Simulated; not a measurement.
A structure relaxed at r2SCAN-D4/def2-SVP, charge 0, quartet:

| atom | x (Å) | y (Å) | z (Å) |
| --- | --- | --- | --- |
| Co1 | 0.000 | 0.000 | 0.001 |
| O2 | -1.089 | 0.229 | -1.907 |
| H3 | -0.541 | -0.433 | -2.359 |
| H4 | -0.647 | 1.068 | -2.118 |
| O5 | 1.089 | -0.229 | 1.907 |
| H6 | 0.647 | -1.067 | 2.119 |
| H7 | 0.541 | 0.433 | 2.360 |
| O8 | 1.062 | 1.592 | -0.605 |
| C9 | 2.297 | 1.574 | -0.911 |
| C10 | 2.985 | 2.916 | -0.945 |
| C11 | 3.031 | 0.411 | -1.229 |
| C12 | 2.472 | -0.883 | -1.300 |
| C13 | 3.339 | -2.042 | -1.726 |
| O14 | 1.258 | -1.165 | -1.043 |
| H15 | 4.032 | 2.857 | -1.269 |
| H16 | 2.429 | 3.594 | -1.613 |
| H17 | 2.940 | 3.365 | 0.061 |
| H18 | 4.086 | 0.527 | -1.483 |
| H19 | 4.359 | -1.740 | -2.000 |
| H20 | 2.865 | -2.559 | -2.576 |
| H21 | 3.386 | -2.774 | -0.903 |
| O22 | -1.063 | -1.592 | 0.604 |
| C23 | -2.299 | -1.573 | 0.907 |
| C24 | -2.988 | -2.915 | 0.935 |
| C25 | -3.031 | -0.411 | 1.228 |
| C26 | -2.471 | 0.882 | 1.303 |
| C27 | -3.336 | 2.040 | 1.735 |
| O28 | -1.257 | 1.163 | 1.047 |
| H29 | -4.035 | -2.856 | 1.260 |
| H30 | -2.945 | -3.359 | -0.074 |
| H31 | -2.433 | -3.597 | 1.599 |
| H32 | -4.087 | -0.526 | 1.481 |
| H33 | -4.359 | 1.741 | 2.000 |
| H34 | -3.373 | 2.782 | 0.920 |
| H35 | -2.866 | 2.545 | 2.595 |

Task: Give its formula, name or SMILES and point group.

Result: trans-Co(H2O)2(acac)2 (C10H18CoO6). Point group C2h (tolerance 0.1 Å).

Task: Summarise the bond lengths by kind (pairs closer than 1.2 times the sum of covalent radii, bridged metal pairs left out).

Result: 8 × C–C 1.41 to 1.51 Å; 6 × Co–O 2.01 to 2.21 Å; 4 × C–O 1.27 Å; 14 × C–H 1.09 to 1.10 Å; 4 × H–O 0.97 Å. The metal has 6 neighbours: O 2.21 Å, O 2.21 Å, O 2.01 Å, O 2.01 Å, O 2.01 Å, O 2.01 Å.

The r2SCAN-D4/def2-SVP relaxation behind this (35 atoms in its input) needed 3.3 min (wall time) on one NVIDIA H100 GPU, with 2 threads of AMD EPYC 7R13. Launch command: `dft run in.yaml --threads 2 --pin off --events-out ev --progress --plain --max-ram 22528MiB --backend cuda --devices 0, --max-vram 18GiB`. The host and GPU were shared, and the program was a development build.
